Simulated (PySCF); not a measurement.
A side-by-side comparison of computed properties.

First species: BMe2(SiH3), C2H9BSi.
InChI=1S/C2H9BSi/c1-3(2)4/h1-2,4H3

Second species: CH4F3NSi.
Geometry (PBE0-D3(BJ)/def2-SVP, Å), atoms numbered from 1 in this order:
```
atom  x, y, z in Å
N1    -1.6991   -0.0177   -0.4263
Si2   -0.1891    0.7422   -0.1311
C3     1.2297   -0.4815    0.3591
F4     1.4714   -1.3875   -0.6059
F5     2.3829    0.1667    0.5900
F6     0.9348   -1.1718    1.4752
H7    -2.2573   -0.3713    0.3421
H8    -1.8518   -0.5548   -1.2720
H9     0.2880    1.4142   -1.3704
H10   -0.3122    1.6741    1.0230
```

Levels: B3LYP/def2-SVPD for dipole moment, HOMO energy, LUMO energy, HOMO–LUMO gap, static isotropic polarisability and electronic spatial extent ⟨r²⟩ about the centre of nuclear charge; TDDFT B3LYP/def2-SVPD for lowest singlet excitation; TDA B3LYP/def2-SVPD for lowest triplet excitation (Tamm–Dancoff); PBE0-D3(BJ)/def2-SVP for rotational constant A and rotational constant C. Geometries: PBE0-D3(BJ)/def2-SVP. All species are isolated and taken at one optimised geometry, non-relativistic unless stated. Electronic properties by PySCF.

Dipoles, sizes and rotational constants follow the conformer. The torsions of the flexible species, by atom-mapped SMILES:
- `[NH2:1][SiH2:2][C:3]([F:4])([F:5])[F:6]`: N1–Si2–C3–F4 60°, H–N1–Si2–C3 74°, H–N1–Si2–C3 -74°

Q: Which of the two has the higher static isotropic polarisability, and by how much?

A: The first: 72.1 au against 51.0 au, a difference of 21.1 au.

Q: Which of the two has the higher ⟨r²⟩, and by how much?

A: The second: 710 bohr² against 554 bohr², a difference of 156 bohr².

Q: Which of the two has the higher HOMO energy, and by how much?

A: The first: -7.44 eV against -7.82 eV, a difference of 0.38 eV.

Q: Which has the higher LUMO energy?

A: The second: -0.37 eV against -1.57 eV, a difference of 1.20 eV.

Q: Which of the two has the higher rotational constant C, and by how much?

A: The first: 2.495 GHz against 1.809 GHz, a difference of 0.686 GHz.

Q: Which of the two has the higher T1 energy, and by how much?

A: The second: 5.97 eV against 3.84 eV, a difference of 2.13 eV.

Q: Which has the higher dipole moment?

A: The second: 2.58 D against 1.37 D, a difference of 1.21 D.

Q: Which of the two has the higher S1 energy, and by how much?

A: The second: 6.34 eV against 4.60 eV, a difference of 1.74 eV.

On the first: The 10 singlets span 4.60 to 8.06 eV, and their oscillator strengths add up to 0.45. The polarisability is 10.69 Å³ as a volume (1 au = 0.148185 Å³), or 1.80 au for each of the 40 electrons.

On the second: In atomic units the dipole is 1.01 e·bohr (1 au = 2.5417 D). S1 lies 1.11 eV below the HOMO–LUMO gap; its leading configuration is HOMO→LUMO, weight 0.99.

Wall time of the runs with 10 to 13 atoms in the input: TDDFT B3LYP/def2-SVPD (2 runs), 27 to 41 s each; PBE0-D3(BJ)/def2-SVP geometry optimisation (2 runs), 34 s to 1.8 min each. They ran on one thread of Arm Neoverse N1 (where recorded). Each time covers all that its run computed. Some hosts were shared, so the times are rough.
